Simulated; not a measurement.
Isomers of C3H8BCl, relaxed with PBE0-D4/def2-TZVP; electronic energies, one conformer each and not always the lowest. Functionals use def2-TZVPP; CBS adds triple-zeta CCSD(T) − MP2 to the MP2 limit of def2-TZVPP and def2-QZVPP.

(1) Order them by energy at frozen-core CCSD(T)/CBS, lowest first. (Best estimate.)
A. `CB(C)CCl`
B. `BC(C)(C)Cl`
C. `BC(Cl)CC`
D. `CC(C)BCl`
E. `CBC(C)Cl`

(2) How do PBE-D4, r2SCAN-D4, MP2/CBS(def2), B3LYP-D4 place them (kJ/mol, against `CC(C)BCl`)? (An estimate is asked.)

Answers

(1) D (0.0 kJ/mol), A (58.6 kJ/mol), E (98.3 kJ/mol), B (128.1 kJ/mol), C (142.6 kJ/mol).

(2) The program gave:
```csv
isomer,PBE-D4,r2SCAN-D4,MP2/CBS(def2),B3LYP-D4
`BC(C)(C)Cl`,117.0,122.6,127.7,126.8
`CB(C)CCl`,50.8,51.9,61.9,52.4
`BC(Cl)CC`,133.7,140.3,143.9,141.9
`CBC(C)Cl`,88.4,92.7,100.2,93.9
```

B3LYP here is the variant with VWN-RPA as its local correlation; programs differ in this.

Wall-clock times of runs on species here: CCSD(T)/def2-TZVPP single point (5 runs), 2.2 to 5.8 min each. They ran on 4 threads of various Arm Neoverse and Intel Xeon processors. Shared hosts; development build.
